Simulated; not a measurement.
Results at the PBE0-D4/def2-TZVP geometry: LUMO energy (ωB97M-V/def2-TZVPP) 1.50 eV; LUMO energy (B3LYP/def2-TZVPP) -0.28 eV; HOMO energy (PBE0/def2-TZVPP) -7.31 eV.

Each molecule was computed in one conformer, which needn't be the lowest.

Task: Which molecule gave them?
A. `S[SiH]1C[SiH2]N1`
B. `O=C1C[SiH]1[SiH3]`
C. `N[SiH]1[SiH2]CS1`
D. `OC[SiH]1[SiH2][SiH2]1`

Result: A. The others give `O=C1C[SiH]1[SiH3]`: 0.58, -1.83, -6.35; `OC[SiH]1[SiH2][SiH2]1`: 0.81, -1.14, -6.73; `N[SiH]1[SiH2]CS1`: 1.21, -0.64, -6.56.

B3LYP here is the variant with VWN-RPA as its local correlation; programs differ in this.

Wall times of runs on species here: PBE0-D4/def2-TZVP vibrational analysis (3 runs), 76 s to 2.8 min each. They ran on 4 threads of AMD EPYC 9R45 (where recorded). Some shared hosts; development build.
